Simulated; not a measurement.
Results of a calculation; reference values are marked as such.
Task: Species: the plutonium ion Pu35+. Configuration: [Kr] 4d10 4f13. Code: a radial shooting solver on a logarithmic mesh with Libxc functionals. Model: non-relativistic Kohn-Sham, TPSS, spin-polarised, spherical densities, point nucleus; open shells are filled with parallel spins first (spin-orbit coupling, left out, can overturn this in heavy ions); meta-GGA in the generalised Kohn-Sham scheme; relativity is left out, which matters for an element this heavy. Some entries of the table are withheld. Estimate them.

orbital  occ.  eigenvalue (eV)  <1/r> (bohr^-1)
1s down     1        -106230.9            93.46
1s up       1        -106230.9            93.46
2s up       1        -19416.81            22.19
2s down     1        -19416.75            22.19
2p up       3        -18833.76            22.23
2p down     3        -18833.73            22.23
3s up       1        -5729.465            8.775
3s down     1        -5727.826            8.777
3p up       3        -5444.277            8.738
3p down     3        -5442.800            8.740
3d up       5        -4914.717            8.690
3d down     5        -4913.658            8.691
4s up       1        -2217.825            4.066
4s down     1        -2216.175            4.064
4p up       3              (1)            3.997
4p down     3              (2)            3.995
4d up       5              (3)            3.866
4d down     5              (4)            3.863
4f up       7        -1496.291            3.668
4f down     6        -1494.157            3.666

Result: 
(1) 4p up eigenvalue (eV): -2084.185
(2) 4p down eigenvalue (eV): -2082.501
(3) 4d up eigenvalue (eV): -1836.501
(4) 4d down eigenvalue (eV): -1834.702

Time and hardware: the calculation behind this took 0.17 s of wall time on one thread (processor not recorded).
